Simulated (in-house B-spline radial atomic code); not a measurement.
Whole-atom quantities along the 25-electron series, configuration [Ar] 3d7. Breit and QED terms are first order and not part of the total energy; the density at the nucleus is averaged over the nuclear charge. Computed with an all-electron radial atomic-structure program (B-spline basis): Dirac-Hartree-Fock, average of the configuration, finite nuclei.

For ions that NIST doesn't list, the configuration is carried over from the isoelectronic series.

```
  ion    Z  E/Z² (Eh)  Σ<r²> (bohr²)  n(0)/Z³ (bohr⁻³)  Lamb diamagnetic shielding (ppm)  repulsion over attraction  Breit energy (eV)  vacuum polarisation (eV)  Dirac less non-relativistic energy (Eh)
Mt84+  109    -3.0054        0.22972            17.022                           14863.4                   0.039523             1655.4                   -638.05                                 -5286.52
Ds85+  110          ?              ?                 ?                                 ?                          ?                  ?                         ?                                        ?
Rg86+  111    -3.0366        0.21857            19.141                             15482                   0.038331            1775.87                   -728.16                                 -5808.98
Cn87+  112    -3.0528        0.21324            20.307                             15807                   0.037739            1839.27                   -778.25                                 -6088.16
Fl89+  114    -3.0864        0.20304            22.924                           16492.2                   0.036564            1972.97                    -890.2                                 -6685.87
Mc90+  115          ?              ?                 ?                                 ?                          ?                  ?                         ?                                        ?
Lv91+  116    -3.1218        0.19341            26.003                             17230                   0.035395            2116.73                  -1020.41                                 -7340.92
Ts92+  117    -3.1402         0.1888            27.739                             17621                   0.034812            2192.73                  -1093.38                                 -7691.84
Og93+  118    -3.1592        0.18432            29.613                           18027.7                   0.034231            2271.67                  -1172.16                                 -8059.39
```

Question: Fill in the row of Ds85+.

Answer: E/Z² (Eh): -3.0208; Σ<r²> (bohr²): 0.22406; n(0)/Z³ (bohr⁻³): 18.002; Lamb diamagnetic shielding (ppm): 15167; repulsion over attraction: 0.038927; Breit energy (eV): 1714.56; vacuum polarisation (eV): -681.24; Dirac less non-relativistic energy (Eh): -5541.52.

Question: Fill in the row of Mc90+.

Answer: E/Z² (Eh): -3.1039; Σ<r²> (bohr²): 0.19816; n(0)/Z³ (bohr⁻³): 24.444; Lamb diamagnetic shielding (ppm): 16854.8; repulsion over attraction: 0.035977; Breit energy (eV): 2043.59; vacuum polarisation (eV): -953.14; Dirac less non-relativistic energy (Eh): -7006.3.

Question: With what power of Z does the column «Breit energy (eV)» change over this range?

Answer: A fit of the logarithm of its size against log Z from Z = 109 to 118 has slope 3.99.

Time and hardware: 18 timed runs behind this needed 0.03 to 0.59 s of wall time each (median 0.18 s), on one thread (processor not recorded).
